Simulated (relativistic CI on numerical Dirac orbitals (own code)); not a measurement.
Sensitivity of the levels of At LIII to α and to the nuclear radius

Calculated at this level of theory: Dirac-Coulomb-Breit CI, separate exchange-only KLI orbitals for each configuration, derivatives by finite differences, unscaled Slater integrals, QED left out (own radial code, finite nucleus).

Configuration list (outside the closed core [Ar] 3d10): 4s²4p³, 4s4p⁴, 4s²4p²4d, 4p⁵, 4s²4p4d², 4s²4p²4f, 4s4p³4d, 4s4p³4f. Levels of other configurations are missing.

With x = (α/α₀)² − 1 an excitation energy changes as ω = ω₀ + qx; K = 2q/ω₀ is the relative enhancement. Terms are leading LS components, so labels can repeat. The field-shift factor is F = δν/δ⟨r²⟩ for the transition from the lowest level.

Lowest level 4s²4p³ ²P°3/2.

```csv
Level,ω₀ (cm⁻¹),q (cm⁻¹),K,F (GHz/fm²)
4s²4p³ ⁴S°3/2,1556292,2.12e+06,2.72,-638
4s²4p²4d ²D3/2,1587434,87120,0.11,20.1
4s²4p³ ²D°5/2,1610776,2.117e+06,2.63,-639
4s²4p³ ²P°1/2,1681090,2.121e+06,2.52,-638
4s²4p²4d ²D5/2,1998415,474700,0.475,-39.1
4s4p⁴ ⁴P5/2,2628883,2.333e+06,1.77,-6610
4s4p⁴ ²S1/2,2788257,2.361e+06,1.69,-6540
4s4p⁴ ²P3/2,2805428,2.344e+06,1.67,-6200
4s²4p²4d ⁴F5/2,3135504,2.2e+06,1.4,-602
4s²4p²4d ⁴D1/2,3144463,2.204e+06,1.4,-616
4s²4p²4d ⁴F3/2,3145157,2.21e+06,1.41,-713
4s²4p²4d ²G7/2,3192037,2.202e+06,1.38,-591
4s²4p³ ²P°3/2,3247284,4.242e+06,2.61,-1320
4s²4p²4d ²D5/2,3354770,2.211e+06,1.32,-690
4s²4p²4d ²D3/2,3379935,2.233e+06,1.32,-1170
4s²4p²4d ²P1/2,3386364,2.228e+06,1.32,-887
4s²4p²4d ⁴D7/2,3471593,2.551e+06,1.47,-573
4s²4p²4d ²G9/2,3534217,2.552e+06,1.44,-576
4s²4p²4d ²P3/2,3541358,2.608e+06,1.47,-802
4s²4p²4d ²F5/2,3560351,2.595e+06,1.46,-722
4s²4p²4d ²D5/2,3683497,2.548e+06,1.38,-710
4s²4p²4d ²F7/2,3684651,2.571e+06,1.4,-583
4s²4p²4d ²D3/2,3712620,2.573e+06,1.39,-638
```

At this charge energies of transitions that change n are usually good to better than 1 %, and those within a shell (Δn = 0) to a few per cent.
